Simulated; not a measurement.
Tc, configuration [Kr] 4d5 5s2.

Method: non-relativistic Kohn-Sham, r2SCAN, spin-polarised, spherical densities, point nucleus; open shells are filled with parallel spins first (spin-orbit coupling, left out, can overturn this in heavy ions); meta-GGA in the generalised Kohn-Sham scheme; relativity is left out, which matters for an element this heavy; computed with a radial shooting solver on a logarithmic mesh with Libxc functionals.

Energy parts (Ry):
total: -8413.74491
kinetic: 8409.92669
electron-nucleus: -20022.69463
Hartree: 3451.89714
exchange-correlation: -252.87411

Orbitals (lengths in bohr, moments of r in powers of bohr):
\begin{tabular}{lrrr}
orbital & occ. & eigenvalue (Ry) & <r> \\ \hline
1s up & 1 & -1496.558 & 0.03545 \\
1s down & 1 & -1496.560 & 0.03545 \\
2s up & 1 & -210.6998 & 0.1546 \\
2s down & 1 & -210.6284 & 0.1546 \\
2p up & 3 & -194.3196 & 0.1325 \\
2p down & 3 & -194.2695 & 0.1325 \\
3s up & 1 & -36.94501 & 0.4262 \\
3s down & 1 & -36.92738 & 0.4263 \\
3p up & 3 & -30.54316 & 0.4209 \\
3p down & 3 & -30.51639 & 0.4209 \\
3d up & 5 & -18.85763 & 0.3984 \\
3d down & 5 & -18.80281 & 0.3984 \\
4s up & 1 & -5.37276 & 1.094 \\
4s down & 1 & -5.05957 & 1.084 \\
4p up & 3 & -3.50469 & 1.191 \\
4p down & 3 & -3.16826 & 1.180 \\
4d up & 5 & -0.66167 & 1.656 \\
4d down & 0 & -0.32028 & 1.825 \\
5s up & 1 & -0.40272 & 3.237 \\
5s down & 1 & -0.30788 & 3.766 \\
\end{tabular}

The highest occupied level is 5s down at -4.189 eV. The configuration is held as typed, so some empty levels lie below it. The spin density at the nucleus is 0.745 e/bohr^3 (1s 0.048, 2s -0.934, 3s 0.717, 4s -2.348, 5s 3.262). Spin moment in Bohr magnetons: 5. The electron density at the nucleus is 5.552e+04 e/bohr^3.

Timing: the calculation behind this took 0.37 s (wall time) on one thread (processor not recorded).
